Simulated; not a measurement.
Reactions of H4MgOSi, SMILES `[MgH][O][SiH3]`.

Isolated molecules relaxed with PBE0-D4/def2-TZVP; ΔE leaves out vibrations. CCSD(T)/CBS is the MP2 limit (def2-TZVPP, def2-QZVPP) plus CCSD(T) − MP2 in def2-TZVPP, frozen cores. This one scheme is used for every species, atoms too. No spin–orbit coupling; open shells (•) take unrestricted orbitals. Spin–orbit coupling would lower the free atoms: a little for O, Si. Bonds to Br, Mg are less sure, by a few kJ/mol each and by 10 to 20 or more in all where they break to atoms, as the def2 sets lack core-valence functions. Scalar relativity is left out up to krypton. Each species was taken in one conformer, which may not be the lowest.

(1) Order these by ΔE at CCSD(T)/CBS, lowest first. (An estimate is asked.)
A. `[MgH][O][SiH3]` + H₂O → `[OH][MgH]` + `O[SiH3]`
B. `[MgH][O][SiH3]` + `C[O][Mg][OH]` → `[OH][Mg][O][SiH3]` + `C[O][MgH]`
C. `[MgH][O][SiH3]` + `[NH2][Al]([OH])[SH]` → `[NH2][Al]([SH])[O][SiH3]` + `[OH][MgH]`
D. `[MgH][O][SiH3]` + `CB(C)O` → `CB(O)[SiH3]` + `C[O][MgH]`
E. `[MgH][O][SiH3]` + `C=C(N)Br` → `C=C(Br)N[SiH3]` + `[OH][MgH]`
F. `[MgH][O][SiH3]` → 4 H• + Mg (atom) + O• + Si•
G. `[MgH][O][SiH3]` + CH₃SH → `C[S][MgH]` + `O[SiH3]`
H. `[MgH][O][SiH3]` + HCl → `[MgH][Cl]` + `O[SiH3]`

Largest T1 diagnostic: 0.013, for `CB(O)[SiH3]`.

Answers

(1) H (-0.42 eV), B (-0.02 eV), C (+0.10 eV), A (+0.42 eV), G (+0.51 eV), E (+0.74 eV), D (+2.62 eV), F (+21.58 eV).

Wall-clock times of runs on species here (2 to 11 atoms): PBE0-D4/def2-TZVPP single point (17 runs), 0.2 to 4.9 s each; MP2/def2-QZVPP single point (10 runs), 4.3 to 38 s each; PBE0-D4/def2-TZVP relaxation (17 runs), 0.65 to 86 s each; PBE0-D4/def2-TZVP vibrational analysis (16 runs), 0.8 s to 3.3 min each. They ran on 2 to 4 threads of various AMD EPYC, Arm Neoverse and Intel Xeon processors (where recorded). Some hosts were shared, and the program was a development build.
